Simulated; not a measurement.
All-electron atom: Rn3+ in [Xe] 4f14 5d8 6s2 6p3 5f2 (not the ground configuration).

Calculated with a radial shooting solver on a logarithmic mesh with Libxc functionals: scalar-relativistic Kohn-Sham, PBE, spin-unpolarised, spherical densities, finite nucleus; Fermi nuclear charge, rms radius 5.6915 fm.

Energy parts (hartree):
part                       energy
total                 -23540.2869
kinetic                26974.8840
electron-nucleus      -58913.3000
Hartree                 8815.7458
exchange-correlation    -417.6167

Orbitals (lengths in bohr, moments of r in powers of bohr):
orbital  occ.  eigenvalue (hartree)      <r^2>      <r>
1s          2             -3623.443  0.0003153  0.01504
2s          2             -661.2992   0.004753  0.06326
2p          6             -561.2678   0.004119  0.05800
3s          2             -163.4549    0.03048   0.1632
3p          6             -135.1527    0.03196   0.1660
3d         10             -107.9751    0.02651   0.1506
4s          2             -40.23038     0.1435   0.3566
4p          6             -30.95729     0.1653   0.3815
4d         10             -20.74982     0.1829   0.3985
4f         14              -9.62208     0.1954   0.4064
5s          2              -8.99014     0.6535   0.7647
5p          6              -6.25023     0.8335   0.8616
5d          8              -3.18518      1.239    1.043
5f          2              -0.67451      4.877    2.004
6s          2              -2.03863      3.284    1.717
6p          3              -1.38912      4.782    2.069

The highest occupied level is 5f at -18.354 eV. The density falls to 0.001 e/bohr^3 at r = 3.95 bohr. The electron density at the nucleus is 4.094e+06 e/bohr^3 (large components only). Summed over all electrons, <r^2> = 53.28 bohr^2, which gives a Langevin (diamagnetic) susceptibility term of -42.2 x 10^-6 cm^3/mol.

Timing: the run behind this needed 0.23 s of wall time on one thread (processor not recorded).
